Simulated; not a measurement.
H4GeSi, SMILES `[SiH3][GeH]` (lower singlet) (charge 0, multiplicity 1). This singlet lies 0.65 eV below the relaxed triplet at the level frozen-core CCSD(T)/cc-pVTZ.

Cartesian coordinates (Å):
```xyz
6

Si    -0.5980    -0.0703    -0.0603
Ge     1.7052    -0.9098    -0.1251
H     -0.9036     0.4532     1.3039
H     -1.6306    -1.0884    -0.3988
H     -0.7387     1.0597    -1.0263
H      2.1657     0.5556     0.3066
```
Charge 0, multiplicity 1.

The restricted HF start is unstable towards unrestricted orbitals.

Q: Give the natural occupations of the active orbitals, the CASSCF energy and the corrected energy for frozen-core SC-NEVPT2@CASSCF(2e,2o)/cc-pVTZ // PBE0-D3(BJ)/def2-TZVP.

A: 
```json
{
  "natural_occupations": "1.93, 0.07",
  "CASSCF energy": "-2366.6491 Ha",
  "corrected_energy": "-2366.9328 Ha"
}
```
